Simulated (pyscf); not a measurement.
# Elimination: `[OH][Si]([OH])([OH])[O][CH]([F])[F]` → `[O]=[CH][F]` + `[OH][Si]([OH])([OH])[F]`

Gas phase, singlet surface, charge 0. Bonds broken: C2–F3, O4–Si5. Bonds formed: F3–Si5. PySCF, gas phase, ωB97X-D3(BJ)/def2-SVP geometries.

Transition state (Å):

```xyz
12

F     -0.8094    -2.3068     1.0023
C     -0.9618    -1.0614     1.4458
F     -2.0117    -0.4588     0.4131
O     -0.0080    -0.2484     1.2451
Si    -0.7280     0.7621    -0.3093
O     -1.8616     1.3100    -1.3768
O     -0.4190     2.1491     0.5365
O      0.3098    -0.0296    -1.3044
H     -1.5416    -1.0598     2.3844
H     -2.2044     2.1814    -1.1547
H      0.1156     2.0177     1.3268
H      0.9452    -0.5839    -0.8395
```

One imaginary mode, 306i cm⁻¹; descent along it reached the two sides named, in the forms told below.

```tsv
bond	change	reactant side (Å)	saddle	product side
C2–F3	breaks	1.352	1.591	2.8
O4–Si5	breaks	1.700	1.989	3.1
F3–Si5	forms	3.1	1.913	1.634
```

Electronic energies relative to the reactant's lowest minimum found (kcal/mol):

```
level                   barrier  reaction energy
----------------------  -------  ---------------
ωB97X-D3(BJ)/def2-TZVP     33.3             -1.0
PBE/def2-TZVP              27.8             -6.0
r²SCAN/def2-TZVP           30.2             -1.9
B3LYP-D3(BJ)/def2-TZVP     32.9             -4.6
PBE0-D3(BJ)/def2-TZVP      32.6             -0.2
M06-2X/def2-TZVP           35.7             +1.0
ωB97M-D3(BJ)/def2-TZVP     32.0             -3.0
HF/def2-TZVP               44.8             -6.3
```

With ωB97M-D3(BJ)/def2-TZVP energies and thermal terms (ideal gas, 1 atm, RRHO with modes under 100 cm⁻¹ raised to 100, one conformer, R ln 2 for chiral ones without a mode under 150 cm⁻¹), in kcal/mol:

```tsv
T (K)	ΔH‡	ΔG‡	ΔH	ΔG
298	31.2	32.7	-5.4	-18.2
600	30.7	34.5	-6.0	-31.0
900	30.1	36.5	-6.9	-43.3
1200	29.5	38.7	-8.0	-55.3
```

On the product side the descent ends in a complex (not fully relaxed), 5.3 kcal/mol under the separated species and 39.5 kcal/mol under the saddle at ωB97X-D3(BJ)/def2-TZVP. One saddle was located; it need not be the lowest between these sides.
